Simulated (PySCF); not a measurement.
**How the method moves the HOMO and LUMO of `O=CC[SiH2]Br`**

Compound: C₂H₅BrOSi.
Numbering: `[O:1]=[CH:2][CH2:3][SiH2:4][Br:5]` (hydrogens: H6 on C2; H7, H8 on C3; H9, H10 on Si4)

Cartesian coordinates in Å at the PBE0-D3(BJ)/def2-SVP level; atoms count from 1:
```xyz
10
C2H5BrOSi angstrom
O     -0.545    0.281   -1.029
C     -0.526   -0.679   -1.757
C      0.732   -1.203   -2.379
Si     2.213   -0.137   -1.889
Br     3.998   -1.062   -2.869
H     -1.472   -1.228   -1.998
H      0.619   -1.244   -3.478
H      0.887   -2.253   -2.072
H      2.084    1.251   -2.402
H      2.449   -0.160   -0.422
```

Basis pcSseg-2 throughout (PySCF), one geometry. Geometry: PBE0-D3(BJ)/def2-SVP, one conformer, isolated molecule. The calculation is non-relativistic, for bromine too.

Problem. How do the orbital energies, the gap and the dipole change with the method?

Solution. 
| method | kind | HOMO (eV) | LUMO (eV) | gap (eV) | μ (D) | SCF cycles |
| --- | --- | --- | --- | --- | --- | --- |
| BLYP | GGA | -6.32 | -2.31 | 4.00 | 2.23 | 14 |
| OPBE | GGA | -6.34 | -2.31 | 4.03 | 2.22 | 14 |
| PBE | GGA | -6.40 | -2.43 | 3.96 | 2.24 | 14 |
| B97-D | GGA | -6.43 | -2.34 | 4.09 | 2.26 | 14 |
| BP86 | GGA | -6.51 | -2.52 | 3.99 | 2.26 | 14 |
| LDA | LDA | -6.53 | -2.69 | 3.84 | 2.29 | 14 |
| KT2 | GGA | -6.56 | -2.35 | 4.21 | 2.22 | 14 |
| KT3 | GGA | -6.56 | -2.34 | 4.23 | 2.20 | 14 |
| B97-2 | global hybrid | -7.66 | -1.30 | 6.35 | 2.34 | 12 |
| B3LYP | global hybrid | -7.70 | -1.51 | 6.19 | 2.33 | 13 |
| PBE0 | global hybrid | -7.93 | -1.22 | 6.70 | 2.35 | 12 |
| mPW1PW91 | global hybrid | -7.96 | -1.24 | 6.72 | 2.36 | 12 |
| BHandHLYP | global hybrid | -9.30 | 0.06 | 9.36 | 2.45 | 13 |
| CAM-B3LYP | range-separated hybrid | -9.34 | 0.01 | 9.35 | 2.39 | 12 |
| wB97X-D | range-separated hybrid | -9.80 | 0.69 | 10.49 | 2.39 | 13 |
| LC-wPBE | range-separated hybrid | -10.65 | 1.29 | 11.94 | 2.43 | 13 |
| HF | Hartree–Fock | -11.23 | 2.38 | 13.61 | 2.63 | 11 |

The HOMO spans 4.91 eV, from BLYP down to HF, and the gap runs from 3.84 eV (LDA) to 13.61 eV (HF). Over the methods BLYP (0 %), OPBE (0 %), PBE (0 %), B97-D (0 %), BP86 (0 %), LDA (0 %), KT2 (0 %), KT3 (0 %), B97-2 (21 %), B3LYP (20 %), PBE0 (25 %), mPW1PW91 (25 %), BHandHLYP (50 %), HF (100 %), a straight line through the gap against the share of exact exchange rises by 0.98 eV for each 10 % (correlation coefficient 0.998). The dipole ranges from 2.20 D (KT3) to 2.63 D (HF). This basis has no diffuse functions.

Cost: 17 timed runs behind this (inputs of 10 atoms) took 26 to 82 s of wall time each (median 44 s), on one thread of Arm Neoverse V1 or Arm Neoverse V2. Among them: HF/pcSseg-2 NMR shielding, 26 s; BP86/pcSseg-2 NMR shielding, 43 s; B97-D/pcSseg-2 NMR shielding, 43 s; BHandHLYP/pcSseg-2 NMR shielding, 55 s; mPW1PW91/pcSseg-2 NMR shielding, 67 s; LC-wPBE/pcSseg-2 NMR shielding, 82 s. Each time covers all that its run computed. The hosts were shared with other jobs.
